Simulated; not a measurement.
Results of a calculation; reference values are marked as such.
These are the eigenvalues of the occupied orbitals of an atom or ion with whole-number occupations (eV). Level of theory: Dirac Kohn-Sham, relativistic LDA (MacDonald-Vosko exchange, VWN5 correlation), spin-unpolarised, spherical densities, finite nucleus; Fermi nuclear charge, rms radius of each element as measured or else 0.836 A^(1/3) + 0.57 fm (a radial shooting solver on a logarithmic mesh with Libxc functionals).

| orbital | eigenvalue |
|---|---|
| 1s1/2 | -190136.0 |
| 2s1/2 | -39064.26 |
| 2p1/2 | -38091.07 |
| 2p3/2 | -27467.53 |
| 3s1/2 | -10861.13 |
| 3p1/2 | -10382.77 |
| 3p3/2 | -7809.904 |
| 3d3/2 | -7059.636 |
| 3d5/2 | -6615.757 |
| 4s1/2 | -3472.926 |
| 4p1/2 | -3237.938 |
| 4p3/2 | -2502.192 |
| 4d3/2 | -2136.115 |
| 4d5/2 | -2016.004 |
| 4f5/2 | -1533.358 |
| 4f7/2 | -1497.746 |
| 5s1/2 | -1274.941 |
| 5p1/2 | -1168.850 |
| 5p3/2 | -950.7456 |
| 5d3/2 | -793.9210 |
| 5d5/2 | -761.3357 |
| 6s1/2 | -598.0980 |
| 5f5/2 | -570.5646 |
| 5f7/2 | -562.6338 |

Which element is it, and in what charge state? The configuration may be excited.

Answer. Z = 112, copernicium, charge +23: Cn23+ in [Xe] 4f14 5d10 5f(5/2: 6, 7/2: 4) 6s1. The list shows which subshells hold electrons but not how many an open one holds; the 1s level, -6987.4 hartree, gives Z - s = 118.2 by -(Z - s)^2/2, which with screening and relativity narrows Z to a few neighbours, and the depths of the outer levels then fix element, charge and occupations together.

The run behind this took 0.25 s (wall time) on one thread (processor not recorded).
